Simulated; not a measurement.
Values are calculated unless marked as measured or tabulated.
Pa III, 89 electrons, occupied as [Rn] 5f2 7p1 (not the ground configuration).

Code: a radial shooting solver on a logarithmic mesh with Libxc functionals. Model: Dirac Kohn-Sham, PW91, spin-unpolarised, spherical densities, finite nucleus; open shells fill j = l - 1/2 first; Fermi nuclear charge, rms radius 5.6995 fm.

Energy parts (eV):
| part | energy |
|---|---|
| total | -742540.86 |
| kinetic | 902930.31 |
| electron-nucleus | -1908983.14 |
| Hartree | 276321.20 |
| exchange-correlation | -12809.22 |

Orbitals (lengths in bohr, moments of r in powers of bohr; r(90%) holds 90 % of the orbital's charge):
1s1/2: occ. 2; eigenvalue (eV) -112651.9; <r^4> 2.080e-07; r(90%) 0.0257
2s1/2: occ. 2; eigenvalue (eV) -20965.67; <r^4> 0.00002838; r(90%) 0.0909
2p1/2: occ. 2; eigenvalue (eV) -20230.31; <r^4> 0.00001625; r(90%) 0.0788
2p3/2: occ. 4; eigenvalue (eV) -16604.51; <r^4> 0.00003016; r(90%) 0.0922
3s1/2: occ. 2; eigenvalue (eV) -5282.974; <r^4> 0.001010; r(90%) 0.221
3p1/2: occ. 2; eigenvalue (eV) -4944.173; <r^4> 0.0008570; r(90%) 0.213
3p3/2: occ. 4; eigenvalue (eV) -4111.289; <r^4> 0.001345; r(90%) 0.238
3d3/2: occ. 4; eigenvalue (eV) -3564.859; <r^4> 0.0008544; r(90%) 0.213
3d5/2: occ. 6; eigenvalue (eV) -3394.842; <r^4> 0.0009728; r(90%) 0.220
4s1/2: occ. 2; eigenvalue (eV) -1346.730; <r^4> 0.02065; r(90%) 0.467
4p1/2: occ. 2; eigenvalue (eV) -1193.737; <r^4> 0.02107; r(90%) 0.470
4p3/2: occ. 4; eigenvalue (eV) -977.8306; <r^4> 0.03182; r(90%) 0.521
4d3/2: occ. 4; eigenvalue (eV) -731.4405; <r^4> 0.03370; r(90%) 0.531
4d5/2: occ. 6; eigenvalue (eV) -691.6017; <r^4> 0.03781; r(90%) 0.546
4f5/2: occ. 6; eigenvalue (eV) -368.1059; <r^4> 0.04148; r(90%) 0.559
4f7/2: occ. 8; eigenvalue (eV) -357.8373; <r^4> 0.04388; r(90%) 0.567
5s1/2: occ. 2; eigenvalue (eV) -307.9327; <r^4> 0.3821; r(90%) 0.965
5p1/2: occ. 2; eigenvalue (eV) -248.9918; <r^4> 0.4628; r(90%) 1.01
5p3/2: occ. 4; eigenvalue (eV) -198.7452; <r^4> 0.7066; r(90%) 1.13
5d3/2: occ. 4; eigenvalue (eV) -112.1611; <r^4> 1.239; r(90%) 1.30
5d5/2: occ. 6; eigenvalue (eV) -104.7555; <r^4> 1.408; r(90%) 1.34
6s1/2: occ. 2; eigenvalue (eV) -60.5610; <r^4> 9.205; r(90%) 2.14
6p1/2: occ. 2; eigenvalue (eV) -43.6086; <r^4> 14.73; r(90%) 2.41
6p3/2: occ. 4; eigenvalue (eV) -35.2500; <r^4> 24.06; r(90%) 2.73
5f5/2: occ. 2; eigenvalue (eV) -17.5989; <r^4> 16.11; r(90%) 2.43
5f7/2: occ. 0; eigenvalue (eV) -16.8624; <r^4> 18.09; r(90%) 2.50
6d3/2: occ. 0; eigenvalue (eV) -16.0423; <r^4> 106.1; r(90%) 3.98
7s1/2: occ. 0; eigenvalue (eV) -15.8786; <r^4> 274.0; r(90%) 5.01
6d5/2: occ. 0; eigenvalue (eV) -15.3455; <r^4> 122.4; r(90%) 4.13
7p1/2: occ. 1; eigenvalue (eV) -12.0386; <r^4> 519.6; r(90%) 5.89
7p3/2: occ. 0; eigenvalue (eV) -10.7374; <r^4> 760.1; r(90%) 6.49

The highest occupied level is 7p1/2 at -12.039 eV. The configuration is held as typed, so some empty levels lie below it. The electron density at the nucleus is 5.723e+06 e/bohr^3. The density falls to 0.001 e/bohr^3 at r = 4.70 bohr. Summed over all electrons, <r^2> = 71.86 bohr^2, which gives a Langevin (diamagnetic) susceptibility term of -56.9 x 10^-6 cm^3/mol.

Cost: the calculation behind this needed 0.29 s (wall time) on one thread of Arm Neoverse N1. The host was shared with other jobs, which can slow a run.
